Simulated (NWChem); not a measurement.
|  | SMILES | formula | geometry optimised at |
|---|---|---|---|
| A | [SiH3][O][Cd][Cl] | CdSiH3OCl | PBE-D3(BJ)/def2-SVP |
| B | [NH3]->[Mg](<-[NH3])([F])[Cl] | MgN2H6ClF | PBE0/def2-SVP |
| C | [PH2][InH2] | InPH4 | PBE0/def2-SVP |
| D | C[Si](N)(O)O | CH7NO2Si | PBE0/def2-SVP |

Task: Rank by dipole moment, lowest first, as NWChem gives it at B3LYP/def2-SVP; def2 core potentials past Kr. Flexible species stand in one conformer each, which need not be the lowest.

Result: A (0.22 D), C (0.76 D), D (1.83 D), B (7.11 D)
